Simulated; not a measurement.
All-electron atom: Db0.25+ in [Rn] 5f(up 7, down 6.75) 6d3 7s2 (fractional occupations, a model configuration). Calculated with a radial shooting solver on a logarithmic mesh with Libxc functionals: scalar-relativistic Kohn-Sham, PBE, spin-polarised, spherical densities, point nucleus; open shells are filled with parallel spins first (spin-orbit coupling, left out, can overturn this in heavy ions).

Unscreened Slater integrals over Kohn-Sham orbitals (cm^-1). They are taken over the spin-up orbitals.

F0(6d,6d): 83362
F2(6d,6d): 42650
F4(6d,6d): 27835
F0(6d,7s): 72325
G2(6d,7s): 29138
F0(6d,5f): 107450
F2(6d,5f): 29032
F4(6d,5f): 14113
G1(6d,5f): 12170
G3(6d,5f): 9779.1
G5(6d,5f): 7553.6
F0(6d,6p): 100950
F2(6d,6p): 45150
G1(6d,6p): 47962
G3(6d,6p): 29809
F0(7s,7s): 66185
F0(7s,5f): 84627
G3(7s,5f): 3734.1
F0(7s,6p): 81180
G1(7s,6p): 8934.8
F0(5f,5f): 222180
F2(5f,5f): 111290
F4(5f,5f): 73264
F6(5f,5f): 54055
F0(5f,6p): 162860
F2(5f,6p): 67450
G2(5f,6p): 38193
G4(5f,6p): 29051
F0(6p,6p): 140010
F2(6p,6p): 76476

Derived for the open shells (J is the average intra-shell exchange parameter used in DFT+U). 5f: F4/F2 = 0.658, F6/F2 = 0.486, J = (286 F2 + 195 F4 + 250 F6)/6435 = 9267 cm^-1. 6d: Racah B = F2/49 - 5 F4/441 = 554.8 cm^-1, C = 35 F4/441 = 2209 cm^-1, C/B = 3.98, F4/F2 = 0.653, J = (F2 + F4)/14 = 5035 cm^-1.

Cost: the calculation behind this took 0.45 s of wall time on one thread (processor not recorded).
